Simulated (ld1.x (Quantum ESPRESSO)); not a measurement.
# Transferability test, TM potential for U

ld1.x (Quantum ESPRESSO) 7.5 input, shortened:

```
&input
   title='U', zed=92., rel=1, dft='BP', iswitch=3,
   config='[Rn] 5f3 6d1 7s1.5 7p0'
 /
 &inputp
   pseudotype=2, tm=.true., lloc=1,
   nlcc=.false.
 /
4
7S  1  0   1.50   0.00  2.65  2.65  0.0
6D  3  2   1.00   0.00  2.60  2.60  0.0
5F  4  3   3.00   0.00  1.25  1.25  0.0
6P  2  1   6.00   0.00  2.10  2.10  0.0
 &test
   configts(1)='5f3 6p6 6d1 7s1.5 7p0'
 /
```

Energies are relative to the spin-unpolarised reference configuration 5f3 6p6 6d1 7s1.5 7p0; without spin polarisation the order of configurations can differ from experiment. The frozen-core shift is the all-electron ΔE with the core orbitals held at their reference shape minus the fully relaxed ΔE.

Question: Give the all-electron excitation energy and the error of the potential for: 5f3 6p6 6d1 7s2 7p0; 5f3 6p6 6d1 7s1 7p0; 5f3 6p6 6d1 7s0 7p0; 5f3 6p6 6d1.5 7s1.5 7p0; 5f3 6p5 6d1 7s2 7p0; 5f3 6p6 6d0 7s2 7p0; 5f4 6p6 6d1 7s0 7p0.

Answer:

```
  valence configuration  charge  ΔE all-electron (eV)  error AE − PS (meV)  frozen-core shift (meV)
    5f3 6p6 6d1 7s2 7p0       0                -2.801                 +5.7                     -1.6
    5f3 6p6 6d1 7s1 7p0      +1                 4.081                 +3.3                     +2.3
    5f3 6p6 6d1 7s0 7p0      +2                16.286                  -10                     +8.8
5f3 6p6 6d1.5 7s1.5 7p0       0                -1.820                 +9.2                     -0.3
    5f3 6p5 6d1 7s2 7p0      +1                24.899                 +529                      +50
    5f3 6p6 6d0 7s2 7p0      +1                 2.738                  +69                     +0.9
    5f4 6p6 6d1 7s0 7p0      +1                 5.401                 -124                     +111
```

These tests converged, but a pseudo level misses the all-electron one widely, so the file describes the atom poorly there or has found another state: 5f3 6p5 6d1 7s2 7p0: 5f by 2.1 eV (a node warning on the way). ld1.x printed “convergence not achieved” for 5 of the counted tests; their residual had stalled under 1e-8, short of the target of 1e-14. A variational frozen-core shift is positive and of second order in the change. This column holds negative values, so the frozen-core run of ld1.x carries numerical noise or an error of first order here, and the column gives no more than the rough size of the effect.

Note: ghost state, extra bound levels that the all-electron valence spectrum of the same l lacks: s at -4.5 eV. A true bound ghost makes a file unfit for plane-wave use.

Run time: the run behind this took 8.9 s of wall time on one thread (processor not recorded).
